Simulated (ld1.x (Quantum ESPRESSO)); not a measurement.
## A failed generation for U (Z = 92)

Input:

```
&input
   title='U', zed=92., rel=2, dft='PBE', iswitch=3,
   config='[Rn] 5f3 6d1 7s2 7p0', rel_dist='average',
   nld=7, rlderiv=4.10, eminld=-4.0, emaxld=5.0, deld=0.02
 /
 &inputp
   pseudotype=2, tm=.true., lloc=0,
   nlcc=.true., rcore=1.38,
   file_pseudopw='U.UPF', file_wfcaegen='ae.wfc', file_wfcncgen='nc.wfc', file_beta='beta', file_chi='chi'
 /
4
6P  2  1   6.00   0.00  1.65  1.65  0.0
6D  3  2   1.00   0.00  2.80  2.80  0.0
5F  4  3   3.00   0.00  1.85  1.85  0.0
7S  1  0   2.00   0.00  3.80  3.80  0.0
 &test
   configts(1)='5f3 6p6 6d1 7s2 7p0'
 /
```

```bash
ld1.x < U.in > U.out
```

End of the output:

```
     s(5D/5D) =  1.000000  <r> =   0.8681  <r2> =    0.8561  r(max) =   0.7813
     s(5D/5D) =  1.000000  <r> =   0.8963  <r2> =    0.9126  r(max) =   0.8112
     s(4F/4F) =  1.000000  <r> =   0.3521  <r2> =    0.1453  r(max) =   0.2839
     s(4F/4F) =  1.000000  <r> =   0.3575  <r2> =    0.1496  r(max) =   0.2874
     s(6P/6P) =  1.000000  <r> =   1.6513  <r2> =    3.0667  r(max) =   1.4780
     s(6P/6P) =  1.000000  <r> =   1.8930  <r2> =    4.0399  r(max) =   1.6748
     s(5F/5F) =  1.000000  <r> =   1.4780  <r2> =    2.7675  r(max) =   1.0547
     s(5F/5F) =  1.000000  <r> =   1.5347  <r2> =    3.0199  r(max) =   1.0679
     s(6D/6D) =  1.000000  <r> =   3.1613  <r2> =   11.9966  r(max) =   2.3472
     s(6D/6D) =  1.000000  <r> =   3.3900  <r2> =   13.8698  r(max) =   2.4675
     s(7S/7S) =  1.000000  <r> =   4.0670  <r2> =   18.7098  r(max) =   3.5016
     s(7P/7P) =  1.000000  <r> =   5.4171  <r2> =   33.7211  r(max) =   4.4403
     s(7P/7P) =  1.000000  <r> =   6.3832  <r2> =   46.8952  r(max) =   5.1588

     ------------------------ End of All-electron run ------------------------

     Computing logarithmic derivative in   4.09383

 %%%%%%%%%%%%%%%%%%%%%%%%%%%%%%%%%%%%%%%%%%%%%%%%%%%%%%%%%%%%%%%%%%%%%%%%%%%%%%
     Error in routine run_pseudo (1):
     Errors in PS-KS equation
 %%%%%%%%%%%%%%%%%%%%%%%%%%%%%%%%%%%%%%%%%%%%%%%%%%%%%%%%%%%%%%%%%%%%%%%%%%%%%%

     stopping ...
```

Question: Why did it fail, and what change makes it run?

Answer: The run stopped because the pseudo-atom solver did not find the valence states with the expected number of nodes, which is the usual sign of a ghost state. A run that differs only in the following succeeds: core correction a·sin(br)/r model core, default radius (core density twice the valence density). This is one of several that fit.

Timing: of two timed runs behind this (1 unconverged or failed), the shorter lasted 0.78 s of wall time and the longer 4.4 s, on one thread (processor not recorded). The version of Quantum ESPRESSO was 7.5.
